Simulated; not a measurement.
The fermium ion Fm3+, 97 electrons, occupied as [Rn] 5f11 (the NIST ground configuration).

All-electron calculation, Dirac Kohn-Sham, BLYP, spin-unpolarised, spherical densities, finite nucleus; open shells are shared between the two j in proportion to 2j + 1; Fermi nuclear charge, rms radius 5.89 fm (estimated from 0.836 A^(1/3) + 0.57 fm). Program: a radial shooting solver on a logarithmic mesh with Libxc functionals.

Energy parts (Ry):
| part | energy |
|---|---|
| total | -69761.8122 |
| kinetic | 89786.3940 |
| electron-nucleus | -183923.9528 |
| Hartree | 25498.5002 |
| exchange-correlation | -1122.7536 |

Orbitals (lengths in bohr, moments of r in powers of bohr; r(max) is where P^2 peaks):
\begin{tabular}{lrrr}
orbital & occ. & eigenvalue (Ry) & r(max) \\ \hline
1s1/2 & 2 & -10449.90 & 0.006922 \\
2s1/2 & 2 & -2018.185 & 0.04254 \\
2p1/2 & 2 & -1955.060 & 0.02951 \\
2p3/2 & 4 & -1525.281 & 0.03955 \\
3s1/2 & 2 & -524.1951 & 0.1207 \\
3p1/2 & 2 & -494.5974 & 0.1110 \\
3p3/2 & 4 & -393.4308 & 0.1307 \\
3d3/2 & 4 & -346.7244 & 0.09982 \\
3d5/2 & 6 & -327.2838 & 0.1049 \\
4s1/2 & 2 & -141.3099 & 0.2676 \\
4p1/2 & 2 & -127.4776 & 0.2626 \\
4p3/2 & 4 & -100.0143 & 0.2998 \\
4d3/2 & 4 & -78.13792 & 0.2864 \\
4d5/2 & 6 & -73.26210 & 0.2967 \\
4f5/2 & 6 & -44.43100 & 0.2475 \\
4f7/2 & 8 & -43.07670 & 0.2519 \\
5s1/2 & 2 & -34.11978 & 0.5442 \\
5p1/2 & 2 & -28.38806 & 0.5549 \\
5p3/2 & 4 & -21.26126 & 0.6290 \\
5d3/2 & 4 & -12.85641 & 0.6654 \\
5d5/2 & 6 & -11.80011 & 0.6886 \\
5f5/2 & 4.71429 & -2.60870 & 0.8128 \\
5f7/2 & 6.28571 & -2.45539 & 0.8298 \\
6s1/2 & 2 & -6.50853 & 1.138 \\
6p1/2 & 2 & -4.77299 & 1.228 \\
6p3/2 & 4 & -3.62188 & 1.437 \\
\end{tabular}

The highest occupied level is 5f7/2 at -33.407 eV. The density falls to 0.001 e/bohr^3 at r = 3.34 bohr. Summed over all electrons, <r^2> = 48.33 bohr^2, which gives a Langevin (diamagnetic) susceptibility term of -38.3 x 10^-6 cm^3/mol.

Cost: the run behind this needed 0.19 s on one thread (processor not recorded).
